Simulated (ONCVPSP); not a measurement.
**plutonium (Pu): ONCV pseudisation with Wu-Cohen, scalar-relativistic reference atom.**

| Quantity | Value |
| --- | --- |
| Element | plutonium |
| Generator | ONCVPSP 4.0.1 |
| Type | optimised norm-conserving Vanderbilt (ONCV) |
| Functional | Wu-Cohen |
| Relativity | scalar-relativistic |
| Frozen core | [Xe] 4f14 5d10 6s2 |
| Valence charge | 14 |
| Reference configuration | 5f5.5 6p6 6d0.5 7s2 |
| Partial waves | 7s: rc 3.50 bohr, ncon 3, nbas 6, qcut 1.6 1/bohr, 3 projectors, debl 2.4 Ha; 6p: rc 1.95 bohr, ncon 5, nbas 9, qcut 4.2 1/bohr, 2 projectors, debl 2.1 Ha; 6d: rc 3.50 bohr, ncon 4, nbas 9, qcut 3.5 1/bohr, 3 projectors, debl 2 Ha; 5f: rc 1.15 bohr, ncon 3, nbas 6, qcut 8.6 1/bohr, 2 projectors, debl 3.5 Ha |
| Local potential | polynomial inside 0.75 bohr (lpopt 5, dvloc0 6 Ha) |
| Core correction | Teter function fitted to the true core (icmod 2), fcfact 0.6 |

All-electron outer shells of the reference configuration (Wu-Cohen, scalar-relativistic, ld1.x):

```
shell  level (eV)  outermost node (bohr)  outermost maximum (bohr)
   6s      -50.52                   0.75                      1.29
   6p      -23.54                   0.85                      1.56
   7s       -4.17                   1.68                      3.43
   5f       -3.51                   0.42                      0.98
   6d       -1.78                   1.03                      2.38
```

Results:

| Item | Value |
| --- | --- |
| Ghost test | ghosts flagged at negative energy: s at -647.8 eV, s at -79.1 eV, p at -316.4 eV, d at -49.4 eV; GHOST(+) flagged for s at 146.3 eV; a true bound ghost makes a file unfit for plane-wave use |
| Largest excitation error | -143 meV (all-electron minus pseudo) for 5f6 6p6 6d0 7s0, out of 4 test configurations |
| rms error of d²Exc/dni dnj | 5.28 mHa without and 1.21 mHa with the model core |

Generation and tests took about 8.2 s on one core of a shared server CPU.
